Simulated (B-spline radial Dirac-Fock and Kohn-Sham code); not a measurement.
# Compton profile of Ac

System: the Ac atom, configuration [Rn] 6d2 7s1 (an excited configuration).

These are calculated numbers from a B-spline atomic structure program; the model is the impulse approximation on configuration-average Dirac-Fock orbitals. pz is in atomic units of momentum; subshell profiles are per electron, for a selection of subshells; open shells are spread over both j values by their weights.

| pz | J total | J 3s1/2 | J 6p1/2 | J 7s1/2 |
| --- | --- | --- | --- | --- |
| 0 | 13.49 | 0.0613 | 0.429 | 2.03 |
| 0.1 | 13.14 | 0.0613 | 0.429 | 1.70 |
| 0.2 | 12.36 | 0.0613 | 0.428 | 1.02 |
| 0.3 | 11.59 | 0.0612 | 0.424 | 0.461 |
| 0.4 | 10.96 | 0.0611 | 0.414 | 0.181 |
| 0.5 | 10.38 | 0.0610 | 0.396 | 0.0939 |
| 0.6 | 9.797 | 0.0609 | 0.370 | 0.0812 |
| 0.8 | 8.593 | 0.0606 | 0.299 | 0.0731 |
| 1 | 7.518 | 0.0602 | 0.216 | 0.0457 |
| 1.2 | 6.698 | 0.0597 | 0.142 | 0.0224 |
| 1.4 | 6.122 | 0.0591 | 0.0857 | 0.0104 |
| 1.6 | 5.716 | 0.0585 | 0.0504 | 0.00603 |
| 1.8 | 5.401 | 0.0578 | 0.0315 | 0.00510 |
| 2 | 5.120 | 0.0570 | 0.0234 | 0.00504 |
| 2.5 | 4.430 | 0.0547 | 0.0205 | 0.00403 |
| 3 | 3.775 | 0.0520 | 0.0183 | 0.00215 |
| 4 | 2.871 | 0.0458 | 0.00743 | 0.000564 |
| 5 | 2.405 | 0.0389 | 0.00245 | 0.000495 |
| 7 | 1.758 | 0.0256 | 0.00175 | 0.000190 |
| 10 | 1.034 | 0.0116 | 0.000499 | 5.59e-05 |
| 15 | 0.5099 | 0.00487 | 0.000175 | 2.20e-05 |
| 20 | 0.2909 | 0.00462 | 9.58e-05 | 5.49e-06 |
| 30 | 0.1162 | 0.00204 | 1.19e-05 | 3.49e-06 |
| 40 | 0.05545 | 0.000463 | 1.00e-05 | < 1e-6 |
| 60 | 0.01811 | 0.000147 | 4.41e-06 | < 1e-6 |
| 100 | 0.004179 | 7.86e-05 | < 1e-6 | < 1e-6 |

J(0) = 13.49. The 7s1/2 subshell gives the largest part, 15 %.

Mean momentum ⟨p⟩ by subshell (a.u.): 1s1/2 105, 2s1/2 37.2, 2p1/2 48.4, 2p3/2 39.7, 3s1/2 18.5, 3p1/2 22.1, 3p3/2 19.5, 3d3/2 23.4, 3d5/2 22.6, 4s1/2 9.84, 4p1/2 11.1, 4p3/2 10.0, 4d3/2 11.2, 4d5/2 10.9, 4f5/2 11.8, 4f7/2 11.6, 5s1/2 4.76, 5p1/2 5.10, 5p3/2 4.61, 5d3/2 4.60, 5d5/2 4.45, 6s1/2 1.96, 6p1/2 1.98, 6p3/2 1.72, 6d3/2 1.09, 6d5/2 1.03, 7s1/2 0.539.
